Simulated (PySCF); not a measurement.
# Levels along the 37-electron series

One electron added to the closed shell [Kr]: EOM-EA-CCSD calculated with PySCF 2.14, two-component X2C-1e with screened spin-orbit coupling, each ion in its own even-tempered basis, [Ar] 3d10 frozen, the virtual space cut to natural spinors and corrected at second order; no Breit or QED terms. Binding energy of 4d3/2 and energies of the other levels above it, in eV.

| ion | 4d3/2 binding | 4d5/2 − 4d3/2 | NIST ionisation energy |
| --- | --- | --- | --- |
| Bh⁷⁰⁺ | 5173.9 | 133.09 | 5170 ± 60 (t) |
| Hs⁷¹⁺ | 5314.1 | 139.40 | 5310 ± 60 (t) |
| Mt⁷²⁺ | 5456.3 | 145.95 | 5450 ± 70 (t) |
| Ds⁷³⁺ | 5600.5 | 152.68 | 5600 ± 90 (t) |

Each ion has its own basis, which adds noise of up to about 0.1 % of the binding energies along the series.

NIST values marked (s) are semi-empirical, (t) theoretical.

Timing: 4 timed runs behind this needed 7.5 to 11 s of wall time each, on one thread of various Arm Neoverse and Intel Xeon processors. The hosts were shared with other jobs, which can slow a run. Work shared with other runs, such as the integrals, isn't counted.
